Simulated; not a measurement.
Exchange energies: the exact (Fock) value of the Kohn-Sham orbitals and density-functional approximations, as 100 (|E| - |E exact|)/|E exact|, negative where the magnitude is too small. Species: Cu+ [Ar] 3d10; Ac3+ [Rn]; Ti4+ [Ar]. Method: non-relativistic Kohn-Sham, PBE, spin-polarised, spherical densities, point nucleus; computed with a radial shooting solver on a logarithmic mesh with Libxc functionals. Every spin shell is full or empty, so the densities are truly spherical. Functionals are evaluated on that one density, not self-consistently.

functional            Cu+      Ac3+      Ti4+
exact (hartree)  -65.4632  -407.933  -39.6727
LDA                 -5.71     -3.68     -7.29
PBE                 -0.03     -0.38     -0.56
PBEsol              -2.35     -1.77     -3.26
PW91                +0.41     0.00     -0.13
PW86                +0.58     -0.47     +0.32
OPTX                +1.05     +1.96     +0.22
G96                 +0.68     +0.43     +0.14
APBE                +0.89     +0.18     +0.49
revTPSS             -0.36     -0.94     -0.60
r2SCAN              +0.27     -0.24     0.00
MS2                 0.00     -0.71     -0.04
Tao-Mo              -0.20     -0.87     -0.30

Timing: 3 timed runs behind this needed 0.09 to 0.23 s of wall time each, on one thread (processor not recorded).
